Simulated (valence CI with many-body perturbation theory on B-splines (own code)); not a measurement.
**Valence orbitals of Mc⁴²⁺**

Method: valence CI with perturbative core correlation (CI+MBPT): five valence electrons over a frozen Dirac-Fock core [Xe] 4f14, a basis of 7 s, 7 p, 8 d, 6 f, 4 g, 1 h functions for each j, with the one-electron correlation potential Σ1, the two-electron term Σ2, the three-electron term Σ3, Breit, model QED; selected CI, second order for the rest (own B-spline code, finite nucleus).

The last digits are not significant, and no measured levels were compared; by estimate large intervals hold to a few tenths of a per cent, small ones and those within an open d or f shell to about a per cent. The list stops below the first excitations out of the core. Only levels of the ground parity were solved; by the run's estimate the other parity begins above the list, which can be wrong where configurations are misplaced. The start configuration was taken from a lighter ion of the sequence.

These are the spectroscopic orbitals of the CI (the correlating ones are not listed), shaped by the core and the other valence electrons. h is the expectation value of the core's Dirac-Fock operator, without the valence repulsion; Σ1 is computed up to l = 3 at one energy for each symmetry, that of its lowest orbital but kept below the first core excitation, so for empty shells it is not the orbital's own correlation shift; Breit and QED include the response of the core.

```csv
Orbital,h (hartree),Σ1 (cm⁻¹),Breit (cm⁻¹),QED (cm⁻¹),⟨r⟩ (bohr)
6s1/2,-53.157,-16736,11196,7685,0.6951
7s1/2,-35.496,-6796,6023,4186,1.041
8s1/2,-25.443,-3626,3555,2525,1.458
6p1/2,-50.903,-17395,16695,1684,0.7084
7p1/2,-34.238,-7311,9217,945,1.062
8p1/2,-24.666,-3940,5392,578,1.486
6p3/2,-45.634,-10836,6228,1719,0.7969
7p3/2,-31.32,-5142,3633,1012,1.164
8p3/2,-22.87,-2930,2747,635,1.605
5d3/2,-66.985,-22586,12791,-1107,0.4906
6d3/2,-42.176,-10965,5996,-375,0.8168
7d3/2,-29.319,-5582,3414,-202,1.206
5d5/2,-65.149,-19982,7903,-352,0.5070
6d5/2,-41.269,-10879,3885,-49.2,0.8364
7d5/2,-28.799,-5585,2308,-19.0,1.229
5f5/2,-56.685,-40021,3757,-1253,0.5184
6f5/2,-37.142,-11959,2039,-529,0.8708
5f7/2,-56.176,-33444,1378,-887,0.5251
6f7/2,-36.873,-11313,860,-360,0.8783
5g7/2,-48.02,,-112,-717,0.5230
5g9/2,-47.922,,-1276,-606,0.5256
```

Among the shells of the start configuration 5d5, Σ1 is largest in size for 5d3/2, where it is 0.15 % of h.

Lowest root of each symmetry, sizes in configuration state functions:

```csv
J,Parity,Roots,Reference,Variational,Second order,Change by selected CI (cm⁻¹),Change by second order (cm⁻¹)
1/2,even,4,13,20193,328313,-25206,-22
3/2,even,7,19,26573,624371,-22297,-45
5/2,even,10,24,27179,843991,-21787,-76
7/2,even,7,20,25033,964117,-21410,-124
9/2,even,5,14,25169,952120,-22055,-128
11/2,even,3,7,25639,885959,-20162,-49
13/2,even,1,3,18049,480448,-19403,-32
```

Cost: the calculation behind this took 4.8 min on one thread of AMD EPYC 7B13 (Zen 3). The host was shared, so the time is rough.
